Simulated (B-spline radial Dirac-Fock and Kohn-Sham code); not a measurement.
Cm²⁰⁺: scattering cross sections and density moments

System: curium as Cm²⁰⁺, [Xe] 4f14 5d8.

The run's input, task.json:

```json
{"items": [{
  "Z": 96,
  "q": 20,
  "cfg": [[1, 0, 2], [2, 0, 2], [2, 1, 6], [3, 0, 2], [3, 1, 6], [3, 2, 10], [4, 0, 2], [4, 1, 6], [4, 2, 10], [4, 3, 14], [5, 0, 2], [5, 1, 6], [5, 2, 8]],
  "A": 247,
  "rrms": 5.8153,
  "do": ["scatter"],
  "s": [0.0, 0.07, 0.09, 0.1, 0.13, 0.15, 0.18, 0.21, 0.26, 0.31, 0.36, 0.44, 0.52, 0.62, 0.74, 0.89, 1.06, 1.27, 1.52, 1.81, 2.17, 2.59, 3.09],
  "pz": [0, 0.1, 0.14, 0.2, 0.29, 0.41, 0.58, 0.82, 1.2, 1.7, 2.4, 3.4, 4.8, 6.8, 9.6, 14.0, 19.0, 28.0, 39.0, 56.0, 79.0],
  "hv_scatter": [2000, 8047.8, 17479.3, 50000, 100000, 200000, 500000, 1000000]
}]}
```

Launch: `python xray_run.py task.json out`

Method: Dirac-Fock densities. Computed with a radial atomic solver.

* Sum of ⟨r⟩: 24.36 bohr
* Sum of ⟨r²⟩: 12.99 bohr²
* Sum of ⟨1/r⟩: 834.60 per bohr
* Langevin diamagnetic susceptibility: -10.3 × 10⁻⁶ cm³/mol
* Lamb shielding (α²/3)Σ⟨1/r⟩: 14810 ppm

Coherent scattering is the Thomson cross section weighted by f₀², without anomalous dispersion; incoherent scattering is Klein-Nishina weighted by S. The Lamb formula is the non-relativistic shielding expression. Electron correlation is left out. A dash stands where the photon energy is too low for the impulse approximation behind that column.

```
hν (keV)  coherent (b)  incoherent (b)  incoherent per electron (b)
       2          3721               –                            –
  8.0478          2557           6.372                       0.0838
 17.4793          1311           14.42                        0.190
      50         330.3           26.07                        0.343
     100         109.5           29.28                        0.385
     200         33.14           27.56                        0.363
     500         6.216           21.14                        0.278
    1000         1.654           15.79                        0.208
```

Incoherent scattering overtakes coherent scattering between 200 and 500 keV.
